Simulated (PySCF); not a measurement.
Structure problem from calculated spectra and properties.

Elements present: C, H and O. Monoisotopic mass: 142.0994 u.

| Quantity | Value |
| --- | --- |
| Valence photoelectron | vertical ionisation energy: 8.48 eV [ΔSCF wB97X-D/def2-SVPD] |
| 13C NMR | chemical shifts (computed TMS as zero) by class: 170.7 (1 C), 148.2 (1 C), 129.6 (1 C), 31.4 (1 C), 21.2 (1 C), 18.4 (1 C), 16.9 (1 C), 14.6 (1 C) ppm [GIAO PBE/pcSseg-1] |
| Triplet | lowest triplet excitation (Tamm–Dancoff): 4.19 eV [TDA wB97X-D/def2-SVPD] |
| Polarisability | 104.1 au [wB97X-D/def2-SVPD] |
| UV, strongest line | among the 10 lowest singlet transitions: S4 at 6.87 eV (181 nm, f = 0.299) [TDDFT wB97X-D/def2-SVPD] |
| Rotational structure | rotational constants A, B, C: 1.762, 1.007, 0.768 GHz [PBE0-D3(BJ)/def2-SVP] |
| NMR, other nuclei | isotropic shieldings of nuclei other than C and H, by class: -115 (1 O), 47 (1 O) ppm [GIAO PBE/pcSseg-1] |
| 1H NMR | chemical shifts (computed TMS as zero) by class: 2.03 (3 H), 2.03 (2 H), 1.85 (3 H), 1.78 (3 H), 0.90 (3 H) ppm [GIAO PBE/pcSseg-1] |
| Dipole | 1.68 D [wB97X-D/def2-SVPD] |
| UV, first state | lowest singlet excitation: 5.88 eV (211 nm, f = 0.004) [TDDFT wB97X-D/def2-SVPD] |

Electronic properties: PySCF, gas phase, density fitting. Levels stand in brackets. Geometry: PBE0-D3(BJ)/def2-SVP, one conformer, isolated molecule. Each NMR value is the plain mean over a class of atoms that symmetry, rotation or inversion makes alike.

Question: Which formula fits the mass and the elements?

Answer: C8H14O2 (calculated 142.0994). No other formula that holds each of these elements comes within 0.0003 u with a fitting electron parity and a possible valence count.

Question: Propose a structure and show how it fits.

Answer: Numbering: `[CH3:1][CH2:2]/[C:3]([CH3:4])=[C:5](/[CH3:6])[O:7][C:8]([CH3:9])=[O:10]`. Its formula, C8H14O2, gives 2 degrees of unsaturation: 0 rings and 2 π bonds in the structure found. 8 carbons fall into 8 classes; from least to most shielded: ester carbonyl carbon [C8] (170.7 ppm), vinylic carbon bearing oxygen [C5] (148.2 ppm), fully substituted alkene carbon [C3] (129.6 ppm), allylic carbon [C2] (31.4 ppm), methyl carbon next to a carbonyl [C9] (21.2 ppm), allylic carbon [C4] (18.4 ppm), allylic carbon [C6] (16.9 ppm), methyl carbon [C1] (14.6 ppm). Hydrogen classes from least to most shielded: 3 H on a methyl carbon next to a carbonyl, C9 (2.03 ppm, a mean of values up to 0.7 ppm apart in this geometry), 2 H on an allylic carbon, C2 (2.03 ppm, a mean of values up to 1.1 ppm apart in this geometry), 3 H on an allylic carbon, C6 (1.85 ppm, a mean of values up to 0.7 ppm apart in this geometry), 3 H on an allylic carbon, C4 (1.78 ppm, a mean of values up to 0.6 ppm apart in this geometry), 3 H on a methyl carbon, C1 (0.90 ppm). The other shieldings belong to: -115 ppm, ester carbonyl oxygen [O10]; 47 ppm, ester single-bonded oxygen [O7]. The first electron is taken from the HOMO, whose largest Löwdin shares are 0.30 on the vinylic carbon bearing oxygen, 0.29 on the fully substituted alkene carbon, 0.08 on the ester single-bonded oxygen and 0.06 on an allylic carbon. The optimised geometry has point group C1 and is an asymmetric top. Structure: `CC/C(C)=C(/C)OC(C)=O`. Computed isomers that give other values at the same levels: `C[C@@H]1CCCC[C@@H]1OC=O` (rotational constant A: 1.902 GHz; this holds for the one conformer computed); `CC(=O)OC1CCCCC1` (rotational constant A: 3.095 GHz; this holds for the one conformer computed). The assignments are read from this structure; whether some other isomer fits the data as well wasn't checked.

Shape of the structure used: `[CH3:1][CH2:2]/[C:3]([CH3:4])=[C:5](/[CH3:6])[O:7][C:8]([CH3:9])=[O:10]`: C1–C2–C3–C4 75°, C3–C5–O7–C8 99°, C5–O7–C8–C9 180°.

Wall-clock times with 24 atoms in the input: PBE/pcSseg-1 NMR shielding, 87 s; PBE0-D3(BJ)/def2-SVP geometry optimisation (3 runs), 99 s to 7.4 min each; TDDFT wB97X-D/def2-SVPD, 4.8 min. They ran on one thread (processor not recorded). This isn't a like-for-like benchmark.
